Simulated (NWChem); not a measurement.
CH₄BF₃O; SMILES of its parts CO.FB(F)F

```xyz
10

B     -0.0917     0.6375    -0.0010
F      0.9603     1.4602     0.2130
F     -1.1037     0.6858     0.8866
F     -0.4654     0.5001    -1.2983
C     -0.0734    -2.0363    -0.0488
O      0.6318    -0.8595     0.3453
H     -0.1863    -2.0788    -1.1410
H     -1.0612    -1.9679     0.4208
H      0.4547    -2.9208     0.3314
H      1.5328    -0.8397    -0.0056
```
Atoms are numbered in this order, from 1.

All runs: NWChem. Pople sets run with spherical d functions. All runs use the structure optimised with PBE0/def2-SVP. Vzz is the largest principal value of the second derivative of the potential at the nucleus (NWChem prints the opposite sign); η is the asymmetry. Non-relativistic.

```tsv
level	Vzz B1 (a.u.)	η B1	Vzz O6 (a.u.)	η O6
PBE/6-31G*	0.160	0.05	-1.688	0.65
PBE/def2-SVP	0.158	0.06	-1.724	0.66
PBE0/cc-pVTZ	0.200	0.06	-1.745	0.66
PBE0/def2-SVP	[?]	0.06	-1.739	0.67
```

### Question
Some entries are withheld; supply them.

### Answer

- PBE0/def2-SVP, Vzz B1 (a.u.): 0.172
